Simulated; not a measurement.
The numbers below are computed, except where a source is named.
Task: Spin polarisation of the 5d7 shell in Pt3+. Start: [Xe] 4f14 5d(up 3.5, down 3.5); electrons of 5d are moved from spin down to spin up, other shells keep equal spins. Level of theory: non-relativistic Kohn-Sham, PBE, spin-polarised, spherical densities, point nucleus (a radial shooting solver on a logarithmic mesh with Libxc functionals). Estimate the energy gained and the exchange splitting at a moment of 3 Bohr magnetons.

Result: At moment 3 the spin-polarisation energy is -1.632 eV and the 5d exchange splitting 2.184 eV, that is 0.728 eV per Bohr magneton; E = -I m^2/4 would give I = 0.725 eV.

Run times: of two timed runs behind this, the shorter needed 0.21 s of wall time and the longer 0.22 s, on one thread (processor not recorded).
